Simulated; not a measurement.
Starting geometry of a relaxation: C2H6Ge2 (intended: SMILES [GeH3][GeH]1[CH]=[CH]1), torsions set: H5-Ge1-Ge2-C3 = -60 deg.

```xyz
10

Ge     1.6141    -0.5301     0.5313
Ge    -0.5339     0.5236     0.5804
C     -1.1244     1.1434    -1.0199
C     -1.5492    -0.2176    -0.7287
H      1.5660    -1.7474    -0.4269
H      1.9836    -1.0095     1.9582
H      2.6754     0.4832     0.0320
H     -1.4097     0.4794     1.8584
H     -1.1321     1.9706    -1.7208
H     -2.0897    -1.0956    -1.0640
```
Charge 0, spin multiplicity 1.

Task: Describe the outcome of relaxing it with PBE0/def2-TZVP, restricted.

Result: After 27 energy evaluations the energy has fallen by 109.6 kJ/mol and the intended bonds are there. The end point (Cs): minimum. The set torsions now read -24°.

Final geometry:
```xyz
10

Ge     1.7353    -0.5561     0.6187
Ge    -0.4657     0.4271     0.5457
C     -1.2604     0.9032    -1.1395
C     -1.7785    -0.2239    -0.6996
H      2.0174    -1.2200    -0.7371
H      1.8233    -1.6156     1.7302
H      2.8037     0.5163     0.8904
H     -0.9793     1.1528     1.8007
H     -1.3721     1.5605    -1.9935
H     -2.5235    -0.9442    -1.0161
```

Bonds are judged by distance (1.2 times the sum of covalent radii, 1.32 for bridging hydrogen, 1.5 where pieces are held stiffly; atoms across a flat four-ring of two O, N, S or halogen bridges, and doubly bridged s-block atoms, are not joined).
